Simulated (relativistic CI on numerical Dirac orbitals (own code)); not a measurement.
Cm XLVIII: sensitivity of the levels to the model

Base calculation: Dirac-Coulomb-Breit CI, orbitals from a KLI potential per configuration, model QED (radiative potential, 1s self-energy scaled to tabulated hydrogen-like ionisation energies), unscaled Slater integrals.

CI space (outside the closed core [Ar] 3d10): 4s²4p⁶4d¹⁰4f³, 4s²4p⁶4d⁹4f⁴, 4s²4p⁶4d¹⁰4f²5s, 4s²4p⁵4d¹⁰4f⁴, 4s²4p⁶4d¹⁰4f²5p, 4s²4p⁶4d¹⁰4f5s², 4s4p⁶4d¹⁰4f⁴, 4s²4p⁶4d¹⁰4f5s5p, 4s²4p⁶4d¹⁰4f²5d, 4s²4p⁶4d⁹4f³5s, 4s²4p⁶4d⁹4f²5s², 4s²4p⁶4d¹⁰4f²6s, 4s4p⁶4d¹⁰4f²5s². Levels of other configurations are missing.

Variants: (1) configuration mixing switched off. Shifts of the energy above 4s²4p⁶4d¹⁰4f³ ⁴I°9/2, in cm⁻¹, for the lowest level and the first level of each name with at least 55 % of one term (blank where a level changes its place among those of its configuration and J or its character, or is not in the variant):

| Level | Base | Δ(1) |
| --- | --- | --- |
| 4s²4p⁶4d¹⁰4f³ ⁴I°9/2 | 0 | 0 |
| 4s²4p⁶4d¹⁰4f³ ⁴I°11/2 | 133823 | -334 |
| 4s²4p⁶4d¹⁰4f³ ⁴F°5/2 | 193258 | +2048 |
| 4s²4p⁶4d¹⁰4f³ ⁴G°7/2 | 225262 | +2393 |
| 4s²4p⁶4d¹⁰4f³ ⁴D°1/2 | 246671 | +2798 |
| 4s²4p⁶4d¹⁰4f³ ⁴I°13/2 | 297318 | -116 |
| 4s²4p⁶4d¹⁰4f³ ²H°11/2 | 339819 | +1268 |
| 4s²4p⁶4d¹⁰4f³ ⁴D°7/2 | 361961 | +4107 |
| 4s²4p⁶4d¹⁰4f³ ²D°5/2 | 369755 | +1791 |
| 4s²4p⁶4d¹⁰4f³ ²P°1/2 | 387637 | +2076 |
| 4s²4p⁶4d¹⁰4f³ ²I°13/2 | 393469 | +1048 |
| 4s²4p⁶4d¹⁰4f³ ²L°17/2 | 400964 | +1596 |

At this charge energies of transitions that change n are usually good to better than 1 %, and those within a shell (Δn = 0) to a few per cent.

Ionisation energy from the two ground configurations alone: base 2429.04 eV. The NIST ASD value (theoretical) is 2410 eV.

LS names give the leading component of a level, which can be under half, so a name can repeat, a term be missing and a line seem to break the LS rules.

Timing: two timed runs behind this took 2.6 s of wall time each, on one thread (processor not recorded).
